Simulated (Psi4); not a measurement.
MP2, SCS-MP2 and SOS-MP2 from spin components

System: C$_{2}$H$_{6}$BFO, singlet, geometry from GFN2-xTB. Level: Psi4 1.11 with MP2/cc-pVDZ. Sums are taken with unrounded values, so a last digit can differ.

Here is a job for Psi4.
```
memory 2 GB

molecule {
0 1
  B    -0.02726911    0.00952520    0.51280596
  F    -0.42472207   -0.56170126    1.65631313
  C     0.75389314    1.39538477    0.57643490
  H     1.73902482    1.32154115    0.12048735
  H     0.88773193    1.71693558    1.60441521
  H     0.21571706    2.18165229    0.05086812
  O    -0.35905890   -0.69644921   -0.56651743
  C    -0.08104491   -0.35917147   -1.90116308
  H     0.55461067   -1.13689844   -2.33002145
  H    -1.02384698   -0.32798179   -2.45118360
  H     0.42098833    0.60675044   -1.98490499
}

set basis cc-pvdz
set freeze_core true

energy('mp2')
print_variables()
```

It gave an SCF energy of -278.346920 Eh, a same-spin correlation energy of -0.183922 Eh and an opposite-spin one of -0.552915 Eh.

Work out the MP2, SCS-MP2 (6/5 and 1/3) and SOS-MP2 (1.3 and 0) correlation and total energies.

MP2: -0.552915 + (-0.183922) = -0.736837 Eh, total -279.083757 Eh, as the program printed. SCS-MP2: 1.2 × (-0.552915) + (-0.183922)/3 = -0.724805 Eh, total -279.071726 Eh. SOS-MP2: 1.3 × (-0.552915) = -0.718790 Eh, total -279.065710 Eh. Opposite spins carry 75 % of the MP2 correlation; same-spin pairs are already kept apart by exchange.
